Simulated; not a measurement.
Kr, 36 electrons, occupied as [Kr].

Calculated with a radial shooting solver on a logarithmic mesh with Libxc functionals: Dirac Kohn-Sham, LDA (Slater exchange, Perdew-Wang correlation), spin-unpolarised, spherical densities, finite nucleus; Fermi nuclear charge, rms radius 4.1884 fm.

Energy parts (eV):
total: -75839.038
kinetic: 77853.325
electron-nucleus: -183339.674
Hartree: 32181.161
exchange-correlation: -2533.849

Orbitals (lengths in bohr, moments of r in powers of bohr; r(max) is where P^2 peaks):
\begin{tabular}{lrrrrrr}
orbital & occ. & eigenvalue (eV) & <r^4> & <r> & r(max) & <r^2> \\ \hline
1s1/2 & 2 & -14130.24 & 0.00001392 & 0.04154 & 0.02711 & 0.002324 \\
2s1/2 & 2 & -1860.878 & 0.002736 & 0.1835 & 0.1546 & 0.03976 \\
2p1/2 & 2 & -1683.216 & 0.001868 & 0.1575 & 0.1212 & 0.03044 \\
2p3/2 & 4 & -1629.491 & 0.002029 & 0.1615 & 0.1245 & 0.03187 \\
3s1/2 & 2 & -262.9407 & 0.1672 & 0.5313 & 0.4677 & 0.3248 \\
3p1/2 & 2 & -200.1897 & 0.1887 & 0.5342 & 0.4575 & 0.3343 \\
3p3/2 & 4 & -192.2658 & 0.2037 & 0.5448 & 0.4664 & 0.3475 \\
3d3/2 & 4 & -82.4426 & 0.3060 & 0.5540 & 0.4084 & 0.3786 \\
3d5/2 & 6 & -81.1383 & 0.3146 & 0.5580 & 0.4112 & 0.3840 \\
4s1/2 & 2 & -23.2153 & 12.99 & 1.568 & 1.333 & 2.824 \\
4p1/2 & 2 & -9.8318 & 33.82 & 1.911 & 1.523 & 4.306 \\
4p3/2 & 4 & -9.1789 & 37.72 & 1.961 & 1.557 & 4.538 \\
\end{tabular}

The highest occupied level is 4p3/2 at -9.179 eV. The density falls to 0.001 e/bohr^3 at r = 4.04 bohr. For comparison, the ionisation energy in NIST's Atomic Spectra Database is 14.000 eV (measured). In exact Kohn-Sham theory the highest level is minus the ionisation energy, but local and semilocal functionals leave it too shallow, through self-interaction and a potential that decays too fast; potentials with the right tail come closer. The electron density at the nucleus is 4.918e+04 e/bohr^3.

Run time: the calculation behind this needed 0.1 s of wall time on one thread (processor not recorded).
